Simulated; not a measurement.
Program: an electronic-structure code. Geometries: PBE0-D4/def2-TZVP. ΔE: electronic, gas phase. CCSD(T)/CBS adds triple-zeta CCSD(T) − MP2 to the extrapolated MP2 energy (def2 sets, frozen cores). This one scheme is used for every species. Functionals use def2-TZVPP. Elements past krypton have def2 core potentials. For Sn outer-core shells are correlated without core-valence functions, which leaves a few kJ/mol of doubt a bond. Each species was taken in one conformer, which may not be the lowest.

Consider the substitution at a C–C bond: `OC[CH2][SnH3]` + `NBF` → `FBN[CH2][SnH3]` + CH₃OH.

`OC[CH2][SnH3]`:

Z-matrix (Å, degrees):
```
C
C 1 1.507
O 1 1.417 2 108.3
H 1 1.100 2 110.2 3 -120.9
H 1 1.100 2 110.2 3 120.9
Sn 2 2.148 1 112.9 3 -179.9
H 2 1.093 1 110.1 3 59.3
H 2 1.093 1 110.1 3 -59.2
H 3 0.961 1 108.6 2 -180.0
H 6 1.710 2 110.0 1 60.2
H 6 1.710 2 110.0 1 -59.5
H 6 1.707 2 109.8 1 -179.7
```

`NBF`:

Cartesian coordinates in Å:
```
N 0.556 -0.035 -0.469
B -0.484 -0.001 0.452
F -1.511 0.832 0.248
H 1.349 -0.641 -0.363
H 0.575 0.541 -1.294
H -0.486 -0.695 1.426
```

`FBN[CH2][SnH3]`:

```xyz
12

F     0.603   -2.445   -0.933
B     0.916   -1.946    0.271
N     0.223   -0.841    0.753
C    -0.833   -0.124    0.075
Sn   -0.219    1.862   -0.547
H     1.787   -2.461    0.908
H     0.487   -0.473    1.652
H    -1.721   -0.039    0.707
H    -1.121   -0.679   -0.817
H    -1.538    2.751   -1.172
H     0.408    2.668    0.827
H     1.009    1.728   -1.724
```

CH₃OH:

Z-matrix (Å, degrees):
```
C
O 1 1.409
H 1 1.097 2 112.4
H 1 1.090 2 107.0 3 -118.5
H 1 1.097 2 112.4 3 123.0
H 2 0.959 1 108.5 3 -61.6
```

| level | ΔE (kJ/mol) |
| --- | --- |
| ωB97X-V | 51.0 |
| B2PLYP | 50.6 |
| PBE | 47.4 |
| HF/def2-TZVPP | 52.4 |
| CCSD(T)/def2-TZVPP | 52.6 |
| MP2/def2-QZVPP | 56.5 |
| HF/CBS(def2) | 52.1 |
| CCSD/CBS(def2) | 53.7 |

Q: What does CCSD(T)/CBS give? (Best estimate.)

A: Computed: +53.4 kJ/mol. The listed levels differ from it by -2.4, -2.8, -6.0, -1.0, -0.8, 3.1, -1.3, 0.3 kJ/mol.

Largest T1 diagnostic among the species: 0.013.

From PBE to PBE0 (25 % exact exchange), in def2-TZVPP and without D4, ΔE moves by +3.2 kJ/mol.

CCSD(T)/CBS has its own doubt, a few kJ/mol and more with outer-core shells, so smaller differences from it don't rank the levels.

Wall times of runs on species here (6 to 12 atoms): PBE0-D4/def2-TZVPP single point (4 runs), 0.45 to 6.5 s each on 2 to 4 threads; wB97X-V/def2-TZVPP single point (4 runs), 1.1 to 17 s each on 2 to 4 threads; PBE0-D4/def2-TZVP relaxation (4 runs), 3 to 98 s each on 2 to 4 threads; MP2/def2-QZVPP single point (2 runs), 17 to 55 s each on 4 threads; CCSD(T)/def2-TZVPP single point (4 runs), 3.1 s to 12 min each on 2 to 4 threads; CCSD(T)/def2-QZVPP single point (2 runs), 87 s to 2.8 min each on 2 threads. They ran on Arm Neoverse N1 or Arm Neoverse V2 (where recorded). Some hosts were shared, so the times are rough. The program was a development build.
